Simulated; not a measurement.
CH8AlNSi can be A, `C[SiH](N)[AlH2]`, or B, `[NH2][AlH][CH2][SiH3]`.

Gas-phase electronic energies from the program, PBE0-D4/def2-TZVP geometries. CCSD(T)/CBS is the MP2 limit (def2-TZVPP, def2-QZVPP) plus CCSD(T) − MP2 in def2-TZVPP, frozen cores. DFT in def2-TZVPP. One conformer a species, not always the lowest.

A:

Z-matrix (Å, degrees):
```
C
Si 1 1.886
H 1 1.093 2 111.7
H 1 1.094 2 110.6 3 120.2
H 1 1.094 2 110.6 3 -120.5
N 2 1.731 1 115.2 3 -62.9
Al 2 2.463 1 112.6 3 59.8
H 2 1.496 1 105.7 3 -179.8
H 6 1.008 2 121.1 1 -63.2
H 6 1.006 2 120.2 1 83.6
H 7 1.596 2 120.4 1 -106.1
H 7 1.593 2 122.3 1 73.5
```

B:

Z-matrix (Å, degrees):
```
C
Al 1 1.952
Si 1 1.861 2 113.9
H 1 1.097 2 108.5 3 -120.4
H 1 1.095 2 109.6 3 123.2
N 2 1.767 1 118.2 3 47.6
H 2 1.585 1 124.0 3 -132.1
H 3 1.490 1 113.2 2 179.1
H 3 1.490 1 110.2 2 -60.5
H 3 1.490 1 110.6 2 58.3
H 6 1.007 2 125.1 1 -1.6
H 6 1.007 2 124.7 1 179.6
```

Which is lower in electronic energy at CCSD(T)/CBS, and by how much? (An estimate is asked.)

Computed: B, by 19.2 kcal/mol.

Give E(B) − E(A) in kcal/mol with PBE0-D4, ωB97M-V, CCSD/def2-TZVPP, PBE-D4, B2PLYP, r2SCAN-D4, MP2/def2-TZVPP. (Estimate.)

Computed: PBE0-D4 -16.5, ωB97M-V -20.1, CCSD/def2-TZVPP -19.0, PBE-D4 -16.3, B2PLYP -19.5, r2SCAN-D4 -19.4, MP2/def2-TZVPP -21.1. None reverses the order clearly.

Largest T1 diagnostic: 0.011.

In def2-TZVPP, CCSD(T) changes the Hartree–Fock value by −1.3 kcal/mol (the triples alone add −0.2 kcal/mol) and MP2 changes it by −3.2 kcal/mol.

Wall-clock times of runs on species here (12 atoms): PBE-D4/def2-TZVPP single point (2 runs), 2.6 to 3.1 s each; B97M-V/def2-TZVPP single point, 6 s; MP2/def2-QZVPP single point (2 runs), 22 to 29 s each; PBE0-D4/def2-TZVP vibrational analysis, 2.4 min. They ran on 4 threads of Arm Neoverse V1 or virtual AMD Turin. The hosts were shared with other jobs. The program was a development build.
